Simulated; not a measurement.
One change: `CC(C)(C)N` becomes `CC(C)(C)N[Si](F)(F)F`.

PBE0-D4/def2-TZVP geometries, multiplicity 1. Each molecule was computed in one conformer, which needn't be the lowest.

| property | `CC(C)(C)N` |
| --- | --- |
| size of the dipole moment (ωB97M-V/def2-TZVPP) / D | 1.19 |
| HOMO–LUMO gap (PBE0/def2-TZVPP) / eV | 7.69 |
| LUMO energy (PBE/def2-TZVPP) / eV | 0.06 |
| size of the dipole moment (B3LYP/def2-TZVPP) / D | 1.16 |
| HOMO energy (B3LYP/def2-TZVPP) / eV | -6.61 |
| LUMO energy (B3LYP/def2-TZVPP) / eV | 0.52 |

(1) Give the same properties after the change, and the shifts. (An estimate is asked.)

Results:

(1) The calculation gave: 
```json
{"property": "size of the dipole moment (ωB97M-V/def2-TZVPP) / D", "`CC(C)(C)N[Si](F)(F)F`": "3.17", "shift": "1.98"}
{"property": "HOMO–LUMO gap (PBE0/def2-TZVPP) / eV", "`CC(C)(C)N[Si](F)(F)F`": "8.20", "shift": "0.51"}
{"property": "LUMO energy (PBE/def2-TZVPP) / eV", "`CC(C)(C)N[Si](F)(F)F`": "-0.30", "shift": "-0.36"}
{"property": "size of the dipole moment (B3LYP/def2-TZVPP) / D", "`CC(C)(C)N[Si](F)(F)F`": "3.19", "shift": "2.03"}
{"property": "HOMO energy (B3LYP/def2-TZVPP) / eV", "`CC(C)(C)N[Si](F)(F)F`": "-7.43", "shift": "-0.82"}
{"property": "LUMO energy (B3LYP/def2-TZVPP) / eV", "`CC(C)(C)N[Si](F)(F)F`": "0.21", "shift": "-0.31"}
```

With PBE0 the HOMO falls by 0.82 eV and the LUMO falls by 0.32 eV, so the gap widens by about 0.50 eV. PBE moves the HOMO by -0.86 eV and ωB97M-V by -0.77 eV. Dipoles are sizes alone; their direction can turn.

B3LYP here is the variant with VWN-RPA as its local correlation; programs differ in this.

Positive LUMOs are unbound, so they and the gaps depend on the basis.

Wall times of runs on species here (16 to 19 atoms): PBE0-D4/def2-TZVPP single point (2 runs), 6.5 to 15 s each on 4 to 5 threads, plus one NVIDIA H100 GPU for one of the runs; PBE0-D4/def2-TZVP vibrational analysis, 5.1 min on 4 threads. The processor was AMD EPYC 7R13 (where recorded). Some hosts and some GPUs were shared, and the program was a development build.
